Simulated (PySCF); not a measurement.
Field gradients from PBE0/pcSseg-1 densities (PySCF, non-relativistic) at GFN2-xTB geometries, isolated species, one conformer each; χzz is the principal value of largest magnitude, with Q(14N) = 0.02044 b, Q(17O) = −0.0256 b, Q(33S) = −0.0678 b. GFN2-xTB bond lengths can be off by several hundredths of an ångström, more for odd bonds, and the gradients follow them. With a basis this small, the couplings can be 20 % off.

Problem. These 14N couplings (χzz in MHz, η) are listed in rising order: (-5.626, 0.00); (-5.200, 0.38); (-4.975, 0.34); (-4.770, 0.01); (-2.630, 0.12); (-1.848, 0.52). Assign them to: N9 (nitrile nitrogen) in `[CH3:1][c:2]1[n:3][cH:4][c:5]([F:6])[c:7]([C:8]#[N:9])[p:10]1`; the silicon-bound nitrogen of `C[SiH2][Si@]1(O)CN[SiH2]1`; the pyrrole-type nitrogen of `c1csc([P-]n2cccc2)c1`; N7 (pyridine-type nitrogen) in `[O:1]=[C:2]([O-:3])[c:4]1[cH:5][cH:6][n:7][cH:8][n:9]1`; the nitrogen bridging silicon atoms of `C=C[SiH2]N([SiH3])[SiH2]O`; N6 (pyridine-type nitrogen) in `[CH3:1][O:2][C:3](=[O:4])[c:5]1[n:6][n:7][c:8]([CH3:9])[o:10]1`.

Solution. -5.626 MHz, η 0.00: N6 (pyridine-type nitrogen) in `[CH3:1][O:2][C:3](=[O:4])[c:5]1[n:6][n:7][c:8]([CH3:9])[o:10]1`; -5.200 MHz, η 0.38: the silicon-bound nitrogen of `C[SiH2][Si@]1(O)CN[SiH2]1`; -4.975 MHz, η 0.34: N7 (pyridine-type nitrogen) in `[O:1]=[C:2]([O-:3])[c:4]1[cH:5][cH:6][n:7][cH:8][n:9]1`; -4.770 MHz, η 0.01: N9 (nitrile nitrogen) in `[CH3:1][c:2]1[n:3][cH:4][c:5]([F:6])[c:7]([C:8]#[N:9])[p:10]1`; -2.630 MHz, η 0.12: the nitrogen bridging silicon atoms of `C=C[SiH2]N([SiH3])[SiH2]O`; -1.848 MHz, η 0.52: the pyrrole-type nitrogen of `c1csc([P-]n2cccc2)c1`.

Problem. These 17O couplings (χzz in MHz, η) are listed in rising order: (-9.075, 0.47); (9.840, 0.17); (13.10, 0.66). Assign them to: O4 (ester carbonyl oxygen) in `[CH3:1][O:2][C:3](=[O:4])[c:5]1[n:6][n:7][c:8]([CH3:9])[o:10]1`; the carbonyl oxygen of `N[Si@@H](C=O)C[SiH2][SiH3]`; the silanol oxygen of `C=C[SiH2]N([SiH3])[SiH2]O`.

Solution. -9.075 MHz, η 0.47: the silanol oxygen of `C=C[SiH2]N([SiH3])[SiH2]O`; 9.840 MHz, η 0.17: O4 (ester carbonyl oxygen) in `[CH3:1][O:2][C:3](=[O:4])[c:5]1[n:6][n:7][c:8]([CH3:9])[o:10]1`; 13.10 MHz, η 0.66: the carbonyl oxygen of `N[Si@@H](C=O)C[SiH2][SiH3]`.

Problem. Rank these 33S sites by the size of the quadrupole coupling, smallest first.
A. The thiophene-type sulfur of `c1csc([P-]n2cccc2)c1`
B. The sulfide sulfur of `CSc1ccnc(Cl)p1`
C. The sulfide sulfur of `CSc1ccpc(Cl)n1`

Solution. A (31.63 MHz), C (38.43 MHz), B (40.74 MHz).

All sites together:

```
nucleus                                                                                           site  Vzz (au)     η  χzz (MHz)
    14N         N9 (nitrile nitrogen) in [CH3:1][c:2]1[n:3][cH:4][c:5]([F:6])[c:7]([C:8]#[N:9])[p:10]1    -0.993  0.01     -4.770
    14N                                        the silicon-bound nitrogen of C[SiH2][Si@]1(O)CN[SiH2]1    -1.083  0.38     -5.200
    14N                                              the pyrrole-type nitrogen of c1csc([P-]n2cccc2)c1    -0.385  0.52     -1.848
    14N          N7 (pyridine-type nitrogen) in [O:1]=[C:2]([O-:3])[c:4]1[cH:5][cH:6][n:7][cH:8][n:9]1    -1.036  0.34     -4.975
    14N                               the nitrogen bridging silicon atoms of C=C[SiH2]N([SiH3])[SiH2]O    -0.548  0.12     -2.630
    14N  N6 (pyridine-type nitrogen) in [CH3:1][O:2][C:3](=[O:4])[c:5]1[n:6][n:7][c:8]([CH3:9])[o:10]1    -1.171  0.00     -5.626
    17O   O4 (ester carbonyl oxygen) in [CH3:1][O:2][C:3](=[O:4])[c:5]1[n:6][n:7][c:8]([CH3:9])[o:10]1    -1.636  0.17      9.840
    17O                                              the carbonyl oxygen of N[Si@@H](C=O)C[SiH2][SiH3]    -2.177  0.66      13.10
    17O                                                the silanol oxygen of C=C[SiH2]N([SiH3])[SiH2]O     1.509  0.47     -9.075
    33S                                                           the sulfide sulfur of CSc1ccpc(Cl)n1    -2.412  0.89      38.43
    33S                                              the thiophene-type sulfur of c1csc([P-]n2cccc2)c1     1.986  0.86     -31.63
    33S                                                           the sulfide sulfur of CSc1ccnc(Cl)p1    -2.557  0.77      40.74
```

Timing: 9 timed runs behind this (PBE0/pcSseg-1 NMR shielding; inputs of 12 to 18 atoms) took 22 s to 2.1 min of wall time each (median 74 s), on one thread of various Arm Neoverse and Intel Xeon processors (where recorded). Some hosts were shared with other jobs, which can slow a run.
